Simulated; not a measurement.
# Nudged elastic band run: Al₂₄HS

The input (input.yaml):

```yaml
crystal:
  lattice:
    - [5.727565, 0.0, 0.0]
    - [4.295674, 7.440325, 0.0]
    - [0.0, 0.0, 18.014806]
  atoms:
    - { symbol: Al, position: [0.0, 0.0, 0.0555099] }
    - { symbol: Al, position: [0.5, 0.0, 0.0555099] }
    - { symbol: Al, position: [0.0, 0.3333333, 0.0555099] }
    - { symbol: Al, position: [0.5, 0.3333333, 0.0555099] }
    - { symbol: Al, position: [0.0, 0.6666667, 0.0555099] }
    - { symbol: Al, position: [0.5, 0.6666667, 0.0555099] }
    - { symbol: Al, position: [0.16676644, 0.11127815, 0.18477594] }
    - { symbol: Al, position: [0.6660068, 0.11088564, 0.18502193] }
    - { symbol: Al, position: [0.16324311, 0.44679125, 0.18574793] }
    - { symbol: Al, position: [0.66767911, 0.44578999, 0.18585836] }
    - { symbol: Al, position: [0.16527876, 0.77867081, 0.18411667] }
    - { symbol: Al, position: [0.66754636, 0.77586448, 0.18567035] }
    - { symbol: Al, position: [-0.16878356, 0.22195733, 0.31105401] }
    - { symbol: Al, position: [0.33046978, 0.22372645, 0.30965127] }
    - { symbol: Al, position: [-0.17093164, 0.56107961, 0.3184923] }
    - { symbol: Al, position: [0.33199732, 0.5567052, 0.3122722] }
    - { symbol: Al, position: [-0.16376261, 0.88537426, 0.31171122] }
    - { symbol: Al, position: [0.33344763, 0.88506553, 0.31174955] }
    - { symbol: Al, position: [0.00299309, -0.00619825, 0.44097661] }
    - { symbol: Al, position: [0.49804683, 0.00409959, 0.43489474] }
    - { symbol: Al, position: [0.0036986, 0.32378757, 0.43726954] }
    - { symbol: Al, position: [0.50309343, 0.33209643, 0.44041916] }
    - { symbol: Al, position: [0.00851461, 0.66100694, 0.45242469] }
    - { symbol: Al, position: [0.50173928, 0.66345, 0.4535661] }
    - { symbol: S, position: [0.76994668, 0.64718258, 0.56572826] }
    - { symbol: H, position: [0.64155902, 0.82390934, 0.58555087] }
basis:
  ecutwfc: 420.0
kpoints:
  mp_grid: { grid: [4, 3, 1] }
hamiltonian:
  xc: pbe
scf:
  occupations: { method: gaussian, width: 0.15 }
  lower_state_search: "off"
neb:
  images: 7
  f_tol: 0.05
  initial_path: idpp
  max_iterations: 24
  spring: 2.0
  constraints: [{ sites: [0, 1, 2, 3, 4, 5] }]
  final_atoms:
    - { symbol: Al, position: [0.0, 0.0, 0.0555099] }
    - { symbol: Al, position: [0.49999999, 0.0, 0.0555099] }
    - { symbol: Al, position: [-2.0e-08, 0.33333334, 0.0555099] }
    - { symbol: Al, position: [0.49999997, 0.33333334, 0.0555099] }
    - { symbol: Al, position: [-4.0e-08, 0.66666668, 0.0555099] }
    - { symbol: Al, position: [0.49999995, 0.66666668, 0.0555099] }
    - { symbol: Al, position: [0.17045065, 0.10844755, 0.18504387] }
    - { symbol: Al, position: [0.66638121, 0.11057609, 0.18500104] }
    - { symbol: Al, position: [0.16464469, 0.44709215, 0.1872467] }
    - { symbol: Al, position: [0.66800219, 0.44478946, 0.18672595] }
    - { symbol: Al, position: [0.16575743, 0.775728, 0.18517285] }
    - { symbol: Al, position: [0.66661112, 0.7747953, 0.18635753] }
    - { symbol: Al, position: [-0.16677872, 0.22383221, 0.31148771] }
    - { symbol: Al, position: [0.32992077, 0.22251691, 0.31165229] }
    - { symbol: Al, position: [-0.17684309, 0.55808341, 0.31939089] }
    - { symbol: Al, position: [0.32694032, 0.5558599, 0.31834647] }
    - { symbol: Al, position: [-0.17277575, 0.89293666, 0.31132817] }
    - { symbol: Al, position: [0.32690762, 0.88852391, 0.31192197] }
    - { symbol: Al, position: [0.02194968, -0.01710855, 0.44262236] }
    - { symbol: Al, position: [0.51068244, -0.01471939, 0.43856735] }
    - { symbol: Al, position: [0.0303819, 0.30685431, 0.44358621] }
    - { symbol: Al, position: [0.53320803, 0.30134258, 0.43856022] }
    - { symbol: Al, position: [-0.00131611, 0.66937658, 0.44673312] }
    - { symbol: Al, position: [0.50328809, 0.64837301, 0.45638888] }
    - { symbol: S, position: [0.88593548, 0.52368069, 0.53876187] }
    - { symbol: H, position: [1.44934661, 0.46743482, 0.50427959] }
  order_check: false
```

Launched with:

```bash
$ dft run input.yaml --threads 2 --pin off --max-ram 5120MiB --backend cpu --events-out ev --progress --plain --runs-dir out
```

Output, in part (warnings, iteration lines):

```
NEB end point (image 0): max|allowed force component| = 1.198e-2 eV/Å (the criterion of neb.relax_end_points is 1.000e-2)
NEB end point (image 8): max|allowed force component| = 1.561e-2 eV/Å (the criterion of neb.relax_end_points is 1.000e-2)
NEB iter   1: max|band force component| = 2.309e0 eV/Å  barrier→ = 1.8053 eV  barrier← = 2.1368 eV  Δτ_max = 0.2000 Å  (75 SCF iters)
NEB iter   2: max|band force component| = 1.788e0 eV/Å  barrier→ = 1.2928 eV  barrier← = 1.6243 eV  Δτ_max = 0.2000 Å  (53 SCF iters)
NEB iter   3: max|band force component| = 6.576e0 eV/Å  barrier→ = 0.9941 eV  barrier← = 1.3256 eV  Δτ_max = 0.1046 Å  (51 SCF iters)
NEB iter   4: max|band force component| = 1.087e0 eV/Å  barrier→ = 0.7857 eV  barrier← = 1.1173 eV  Δτ_max = 0.2000 Å  (47 SCF iters)
NEB iter   5: max|band force component| = 3.807e0 eV/Å  barrier→ = 0.9730 eV  barrier← = 1.3045 eV  Δτ_max = 0.1018 Å  (48 SCF iters)
NEB iter   6: max|band force component| = 4.312e-1 eV/Å  barrier→ = 0.4329 eV  barrier← = 0.7645 eV  CI = image 4  Δτ_max = 0.2000 Å  (48 SCF iters)
NEB iter   7: max|band force component| = 7.172e-1 eV/Å  barrier→ = 0.5494 eV  barrier← = 0.8810 eV  CI = image 4  Δτ_max = 0.1027 Å  (47 SCF iters)
NEB iter   8: max|band force component| = 8.212e-1 eV/Å  barrier→ = 0.5713 eV  barrier← = 0.9028 eV  CI = image 4  Δτ_max = 0.2000 Å  (44 SCF iters)
NEB iter   9: max|band force component| = 8.641e-1 eV/Å  barrier→ = 0.4902 eV  barrier← = 0.8217 eV  CI = image 4  Δτ_max = 0.1989 Å  (47 SCF iters)
NEB iter  10: max|band force component| = 7.614e-1 eV/Å  barrier→ = 0.3390 eV  barrier← = 0.6705 eV  CI = image 4  Δτ_max = 0.2000 Å  (46 SCF iters)
NEB iter  11: max|band force component| = 3.295e-1 eV/Å  barrier→ = 0.2250 eV  barrier← = 0.5565 eV  CI = image 4  Δτ_max = 0.2000 Å  (48 SCF iters)
NEB iter  12: max|band force component| = 2.007e-1 eV/Å  barrier→ = 0.1689 eV  barrier← = 0.5004 eV  CI = image 4  Δτ_max = 0.2000 Å  (48 SCF iters)
NEB iter  13: max|band force component| = 8.618e-1 eV/Å  barrier→ = 0.2810 eV  barrier← = 0.6126 eV  CI = image 5  Δτ_max = 0.1015 Å  (47 SCF iters)
NEB iter  14: max|band force component| = 8.066e-1 eV/Å  barrier→ = 0.2506 eV  barrier← = 0.5821 eV  CI = image 5  Δτ_max = 0.2000 Å  (44 SCF iters)
NEB iter  15: max|band force component| = 1.157e0 eV/Å  barrier→ = 0.2202 eV  barrier← = 0.5517 eV  CI = image 5  Δτ_max = 0.2000 Å  (48 SCF iters)
NEB iter  16: max|band force component| = 1.122e0 eV/Å  barrier→ = 0.1396 eV  barrier← = 0.4711 eV  CI = image 5  Δτ_max = 0.2000 Å  (47 SCF iters)
NEB iter  17: max|band force component| = 1.220e0 eV/Å  barrier→ = 0.1183 eV  barrier← = 0.4499 eV  CI = image 4  Δτ_max = 0.2000 Å  (47 SCF iters)
NEB iter  18: max|band force component| = 7.646e-1 eV/Å  barrier→ = 0.1419 eV  barrier← = 0.4735 eV  CI = image 4  Δτ_max = 0.2000 Å  (47 SCF iters)
NEB iter  19: max|band force component| = 1.139e0 eV/Å  barrier→ = 0.0988 eV  barrier← = 0.4304 eV  CI = image 4  Δτ_max = 0.1021 Å  (47 SCF iters)
NEB iter  20: max|band force component| = 2.987e-1 eV/Å  barrier→ = 0.0840 eV  barrier← = 0.4155 eV  CI = image 4  Δτ_max = 0.2000 Å  (44 SCF iters)
NEB iter  21: max|band force component| = 1.647e-1 eV/Å  barrier→ = 0.0675 eV  barrier← = 0.3990 eV  CI = image 1  Δτ_max = 0.2000 Å  (44 SCF iters)
NEB iter  22: max|band force component| = 2.216e-1 eV/Å  barrier→ = 0.0674 eV  barrier← = 0.3990 eV  CI = image 1  Δτ_max = 0.1030 Å  (45 SCF iters)
NEB iter  23: max|band force component| = 2.115e-1 eV/Å  barrier→ = 0.0674 eV  barrier← = 0.3990 eV  CI = image 1  Δτ_max = 0.1026 Å  (43 SCF iters)
NEB iter  24: max|band force component| = 2.180e-1 eV/Å  barrier→ = 0.0674 eV  barrier← = 0.3990 eV  CI = image 1  Δτ_max = 0.0500 Å  (44 SCF iters)
Error: NEB band did not converge after 24 iterations: max|band force component| = 2.18e-1 eV/Å (threshold 5.0e-2); raise `neb.max_iterations` in a new run, which can start from the last band evaluated (`neb.initial_path`, with `crystal.atoms` and `neb.final_atoms` set to its first and last images), …
```

The run ended unconverged. The band didn't meet its force threshold, so its energies are provisional: the largest band force was still 0.22 eV/Å, and over the last iterations the top stayed at 0.07 eV. Neighbouring images lie up to 1.9 Å apart, so the band is torn or far too coarse. Inner images lie below an end point, which means an intermediate or an end that isn't the lowest structure nearby. Limits of this set-up: coarse k mesh, thin slab, slab without dipole correction, a typed lattice constant that wasn't relaxed here.

Final band (atoms are numbered from 1 in the order of the input):

```json
{"image": "0", "path coordinate (Å)": "0.00", "energy (eV)": "0.000", "S25–H26 (Å)": "1.36", "Al21–S25 (Å)": "3.34", "Al22–H26 (Å)": "4.80"}
{"image": "1", "path coordinate (Å)": "1.85", "energy (eV)": "0.067", "S25–H26 (Å)": "1.36", "Al21–S25 (Å)": "3.73", "Al22–H26 (Å)": "4.90"}
{"image": "2", "path coordinate (Å)": "3.77", "energy (eV)": "0.035", "S25–H26 (Å)": "1.36", "Al21–S25 (Å)": "3.95", "Al22–H26 (Å)": "3.69"}
{"image": "3", "path coordinate (Å)": "5.69", "energy (eV)": "-0.032", "S25–H26 (Å)": "1.37", "Al21–S25 (Å)": "2.55", "Al22–H26 (Å)": "3.02"}
{"image": "4", "path coordinate (Å)": "7.62", "energy (eV)": "0.031", "S25–H26 (Å)": "1.36", "Al21–S25 (Å)": "2.44", "Al22–H26 (Å)": "3.16"}
{"image": "5", "path coordinate (Å)": "9.57", "energy (eV)": "-0.107", "S25–H26 (Å)": "2.65", "Al21–S25 (Å)": "2.29", "Al22–H26 (Å)": "2.52"}
{"image": "6", "path coordinate (Å)": "11.48", "energy (eV)": "-0.636", "S25–H26 (Å)": "3.17", "Al21–S25 (Å)": "2.35", "Al22–H26 (Å)": "3.44"}
{"image": "7", "path coordinate (Å)": "13.27", "energy (eV)": "-0.366", "S25–H26 (Å)": "3.14", "Al21–S25 (Å)": "2.34", "Al22–H26 (Å)": "3.16"}
{"image": "8", "path coordinate (Å)": "15.06", "energy (eV)": "-0.332", "S25–H26 (Å)": "2.84", "Al21–S25 (Å)": "2.36", "Al22–H26 (Å)": "1.73"}
```

Run time: 31 min on 2 threads of Intel(R) Xeon(R) Platinum 8488C (Sapphire Rapids), on a shared host, peak memory 2.4 GiB.
